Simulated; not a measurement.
Trend from Ti4+ to Rf4+: ionisation energy by Delta-SCF between NIST ground configurations, and size. Calculated with a radial shooting solver on a logarithmic mesh with Libxc functionals: scalar-relativistic Kohn-Sham, PBE, spin-polarised, spherical densities, point nucleus; open shells are filled with parallel spins first (spin-orbit coupling, left out, can overturn this in heavy ions).

species,configuration,IE (eV),NIST (eV),kind,-e(HOMO) (eV),outermost,<r> outermost (bohr),r at 0.001 e/bohr^3 (bohr)
Ti4+,[Ar],99.339,99.30,exp.,89.413 (3p),3p,1.03,2.52
Zr4+,[Kr],80.633,80.35,semi-emp.,72.801 (4p),4p,1.32,2.89
Hf4+,[Xe] 4f14,69.491,68.37,semi-emp.,57.917 (4f),5p,1.30,2.88
Rf4+,[Rn] 5f14,65.606,64,theory,56.250 (5f),6p,1.42,3.05

Reference values: NIST Atomic Spectra Database (exp. = measured, semi-emp. = semi-empirical, theory = theoretical value adopted there). Open shells are spherical and high-spin; term and fine-structure splittings are not resolved. Spin-orbit splitting is averaged out at the scalar-relativistic level.

Cost: 8 timed runs behind this took 0.1 to 0.41 s of wall time each (median 0.23 s), on one thread (processor not recorded).
